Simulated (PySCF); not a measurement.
One conformer, in vacuum, fast rotation and ring inversion assumed for equivalent nuclei, no relativistic terms. GFN2-xTB structure; shielding tensors at PBE0/pcSseg-1 (GIAO); PySCF 2.14.

Scale: ¹H (σref 31.72), ¹³C (σref 186.93) vs TMS (reference shieldings calculated alike). Shifts are as computed. Against solution values, carbons near 30 ppm lie about +3 ppm off and those near 130 ppm about +5 ppm. Of 1211 compounds with measured shifts, 218 miss one by over three times the rms of a fit or turn the order of signals round; such compounds aren't used in these exercises. OH and NH positions are gas-phase values without hydrogen bonding to other molecules.

Q: Order these molecules by the shift of their most deshielded carbon-bound hydrogen, lowest δ first.
A. C#CC(=O)N=C
B. Cc1nnc([SiH3])n1C(C)C
C. Cc1nnc([Si](C)(C)C)[nH]1
D. O=COC1=CC[C@H]1F

A: C (2.56 ppm, hydrogen on a methyl carbon on an aromatic ring), B (4.36 ppm, hydrogen on an sp3 CH bonded to N), A (7.72 ppm, hydrogen on a C=N carbon), D (8.12 ppm, hydrogen on an ester carbonyl carbon).

Q: How many ¹³C and ¹H signals does each give (equivalence by symmetry and fast rotation, but not about amide C–N or C=N bonds)? `O=COC1=CC[C@H]1F`, `Cc1nnc([SiH3])n1C(C)C`, `C#CC(=O)N=C`, `Cc1nnc([Si](C)(C)C)[nH]1`

A: O=COC1=CC[C@H]1F: 5 C, 5 H; Cc1nnc([SiH3])n1C(C)C: 5 C, 4 H; C#CC(=O)N=C: 4 C, 3 H; Cc1nnc([Si](C)(C)C)[nH]1: 4 C, 3 H.

Cost: 4 timed runs behind this (PBE0/pcSseg-1 NMR shielding; inputs of 9 to 23 atoms) took 6 to 92 s of wall time each, on one thread of various AMD EPYC and Arm Neoverse processors. The hosts were shared with other jobs, which can slow a run.
